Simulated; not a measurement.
Values are calculated unless marked as measured or tabulated.
Coulomb parameter of the 5f shell of the nobelium ion No2+ in the model configuration [Rn] 5f12 6d2, as a second difference U = [E(n + 0.5) + E(n - 0.5) - 2 E(n)] / (0.5)^2 with all orbitals relaxed. "Bare": the charge of the atom changes with n. "Screened": the 6d shell takes up the change at fixed total charge, which measures U(5f,5f) + U(6d,6d) - 2 U(5f,6d). Level of theory: scalar-relativistic Kohn-Sham, PBE, spin-unpolarised, spherical densities, point nucleus (a radial shooting solver on a logarithmic mesh with Libxc functionals).

case,configuration,E - E(n) (eV)
start,[Rn] 5f12 6d2,0.000
bare +0.5,[Rn] 5f12.5 6d2,-13.635
bare -0.5,[Rn] 5f11.5 6d2,17.461
screened +0.5,[Rn] 5f12.5 6d1.5,-7.034
screened -0.5,[Rn] 5f11.5 6d2.5,7.942

U(bare) = 15.303 eV, U(screened by 6d) = 3.630 eV, against the Slater integral F0(5f,5f) = 25.126 eV with frozen orbitals.

Time and hardware: 5 timed runs behind this took 0.21 to 0.23 s of wall time each (median 0.22 s), on one thread (processor not recorded).
